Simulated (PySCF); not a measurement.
Computed vibrations of [Sm(CH3)3]−

[Sm(CH3)3]− (singlet in the valence; each metal's 4f electrons, 6 of them, lie in its core potential, out of spins and levels). PySCF 2.14.0, RKS PBE0, Sm lcecp-0-SVP with ECP52, C def2-SVP, H def2-SVP; non-relativistic Hamiltonian with scalar-relativistic core potentials where named; density fitting; no spin-orbit coupling. Central differences of gradients.

```xyz
13

Sm    0.0000    0.0000   -0.0017
C     2.7235   -0.0044    0.0039
H     3.1857    0.7019   -0.7228
H     3.1620    0.2891    0.9855
H     3.1861   -0.9910   -0.2245
C    -1.3579    2.3608    0.0039
H    -2.2007    2.4080   -0.7228
H    -1.8314    2.5939    0.9855
H    -0.7348    3.2547   -0.2245
C    -1.3656   -2.3564    0.0039
H    -0.9850   -3.1098   -0.7228
H    -1.3307   -2.8829    0.9855
H    -2.4513   -2.2637   -0.2245
```

Run from Python with OMP_NUM_THREADS=2. Where DIIS fails, smearing, a level shift and second-order steps follow.
It took 2.4 min on 2 threads of Arm Neoverse V1 (shared host).

(1) What are the harmonic wavenumbers and infrared intensities?

(2) Is this a minimum?

An lcecp potential fixes the number of 4f electrons, so in runs with it no electron can move into or out of that shell.

Answers

(1) Modes are labelled in C3; negative numbers are unstable modes, those under 60 cm⁻¹ near the noise; a finer grid moves soft modes by up to 10 cm⁻¹.
| cm⁻¹ | km/mol | symmetry |
| --- | --- | --- |
| -38 | – | a |
| -38 | – | e |
| -38 | – | e |
| 40 | 42.8 | a |
| 64 | 3.6 | e |
| 64 | 3.6 | e |
| 249 | 0.4 | a |
| 266 | 7.8 | e |
| 266 | 7.8 | e |
| 273 | 29.0 | e |
| 273 | 29.0 | e |
| 292 | 32.9 | a |
| 309 | 227.2 | a |
| 360 | 150.8 | e |
| 360 | 150.8 | e |
| 1062 | 0.4 | e |
| 1062 | 0.4 | e |
| 1064 | 0.0 | a |
| 1419 | 0.4 | a |
| 1421 | 1.4 | e |
| 1421 | 1.4 | e |
| 1423 | 1.4 | e |
| 1423 | 1.4 | e |
| 1423 | 10.2 | a |
| 2931 | 162.5 | e |
| 2931 | 162.5 | e |
| 2935 | 1.7 | a |
| 3007 | 0.6 | e |
| 3007 | 0.6 | e |
| 3009 | 312.9 | a |
| 3016 | 0.9 | a |
| 3017 | 154.2 | e |
| 3017 | 154.2 | e |

(2) Probably not: 3 unstable, though so soft as to be near the noise; the lowest moves the atoms so:
```
Sm   0.00  0.00  0.00
C    0.00  0.00  0.01
H   -0.01 -0.24 -0.23
H    0.00  0.33 -0.10
H    0.01 -0.07  0.32
C    0.00  0.00  0.01
H    0.21  0.11 -0.23
H   -0.28 -0.16 -0.10
H    0.06  0.04  0.32
C    0.00  0.00  0.01
H   -0.20  0.13 -0.23
H    0.28 -0.17 -0.10
H   -0.07  0.03  0.32
```
